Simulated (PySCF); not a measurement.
One of the candidates below gave these computed data.

All candidates are C4H11NSi.

- Rotational structure: rotational constants A, B, C: 4.432, 1.748, 1.586 GHz [PBE0-D3(BJ)/def2-SVP]
- NMR, other nuclei: isotropic shieldings of nuclei other than C and H, by class: 250 (1 N), 379 (1 Si) ppm [GIAO PBE/pcSseg-1]
- 1H NMR: chemical shifts (computed TMS as zero) by class: 5.72 (1 H), 5.63 (1 H), 5.45 (1 H), 4.87 (3 H), 3.42 (2 H), 2.51 (3 H) ppm [GIAO PBE/pcSseg-1]
- UV, first state: lowest singlet excitation: 5.84 eV (212 nm, f = 0.006) [TDDFT wB97X-D/def2-SVPD]
- XPS: Si2p3/2 106.8, C1s 290.0, C1s 290.3, C1s 291.5, C1s 291.6, N1s 404.3, Si1s 1846.7 eV [ΔSCF SCAN, pcX-2 on the ionised atom, pcseg-1 elsewhere, spin-free X2C, 2p3/2 from a spin–orbit splitting computed afterwards within the 2p shell]
- 13C NMR: chemical shifts (computed TMS as zero) by class: 141.0 (1 C), 118.0 (1 C), 57.6 (1 C), 37.6 (1 C) ppm [GIAO PBE/pcSseg-1]

Gas-phase values; electronic properties from PySCF, density fitting. Levels stand in brackets. Geometry: PBE0-D3(BJ)/def2-SVP, one conformer, isolated molecule. NMR classes are plain means over equivalent atoms (diastereotopic ones count apart unless rotation or inversion swaps them), as if these changed places fast.

Question: Which candidate is it?
A. `N[SiH2]C1CCC1`
B. `C=CCN(C)[SiH3]`
C. `[SiH3]NCC1CC1`

Answer: B. It is `C=CCN(C)[SiH3]`. Numbering: `[CH2:1]=[CH:2][CH2:3][N:4]([CH3:5])[SiH3:6]`. Its formula, C4H11NSi, gives 1 degree of unsaturation: 0 rings and 1 π bond in the structure found. 4 carbons fall into 4 classes; from least to most shielded: alkene CH carbon [C2] (141.0 ppm), terminal =CH2 carbon [C1] (118.0 ppm), sp3 carbon bound to nitrogen [C3] (57.6 ppm), N-methyl carbon [C5] (37.6 ppm). Hydrogen classes from least to most shielded: 1 H on an alkene CH carbon, C2 (5.72 ppm), 1 H on a terminal =CH2 carbon, C1 (5.63 ppm), 1 H on a terminal =CH2 carbon, C1 (5.45 ppm), 3 H on an SiH3 silicon, Si6 (4.87 ppm), 2 H on an sp3 carbon bound to nitrogen, C3 (3.42 ppm, a mean of values up to 0.5 ppm apart in this geometry), 3 H on an N-methyl carbon, C5 (2.51 ppm). The other shieldings belong to: 250 ppm, silicon-bound nitrogen [N4]; 379 ppm, SiH3 silicon [Si6]. The core levels belong to: Si2p3/2 106.8 eV, SiH3 silicon [Si6]; C1s 290.0 eV, terminal =CH2 carbon [C1]; C1s 290.3 eV, alkene CH carbon [C2]; C1s 291.5 eV, N-methyl carbon [C5]; C1s 291.6 eV, sp3 carbon bound to nitrogen [C3]; N1s 404.3 eV, silicon-bound nitrogen [N4]; Si1s 1846.7 eV, SiH3 silicon [Si6]. The hole state at 290.3 eV has ⟨S²⟩ = 0.82 against 0.75, so that value is less sure. The optimised geometry has point group C1 and is an asymmetric top.

The others, at the same levels:
- `[SiH3]NCC1CC1` fails: its computed core binding energies are Si2p3/2 106.8, C1s 290.5, C1s 290.6 (×2), C1s 291.5, N1s 404.2, Si1s 1846.6 eV, rotational constant A is 8.389 GHz (against 4.432 GHz) and smallest rotational constant is 1.146 GHz (against 1.586 GHz).
- `N[SiH2]C1CCC1` fails: it has 3 carbon classes against 4; its computed 13C shifts are 25.1 (2 C), 23.8 (1 C), 21.4 (1 C) ppm, core binding energies are Si2p3/2 106.4, C1s 289.8, C1s 290.3, C1s 290.3 (×2), N1s 404.5, Si1s 1846.3 eV and 1H shifts are 4.87 (2 H), 2.35 (2 H), 2.18 (1 H), 1.90 (2 H), 1.86 (1 H), 1.66 (1 H), -0.17 (2 H) ppm.

Each candidate is one conformer, not necessarily the lowest. The conformers computed, where there is a choice (atom-mapped SMILES and torsion angles):
- `[CH2:1]=[CH:2][CH2:3][N:4]([CH3:5])[SiH3:6]`: C1–C2–C3–N4 12°, C2–C3–N4–C5 79°
- `[SiH3:1][NH:2][CH2:3][CH:4]1[CH2:5][CH2:6]1`: Si1–N2–C3–C4 144°, N2–C3–C4–C5 -150°
- `[NH2:1][SiH2:2][CH:3]1[CH2:4][CH2:5][CH2:6]1`: N1–Si2–C3–C4 -163°, H–N1–Si2–C3 161°, H–N1–Si2–C3 -60°

Timing: 8 timed runs behind this (inputs of 17 atoms) took 26 s to 2.3 min of wall time each (median 63 s), on one thread (processor not recorded). Among them: PBE/pcSseg-1 NMR shielding (2 runs), 26 to 28 s each; PBE0-D3(BJ)/def2-SVP geometry optimisation (2 runs), 41 s to 2.3 min each; TDDFT wB97X-D/def2-SVPD, 99 s. Each time covers all that its run computed.
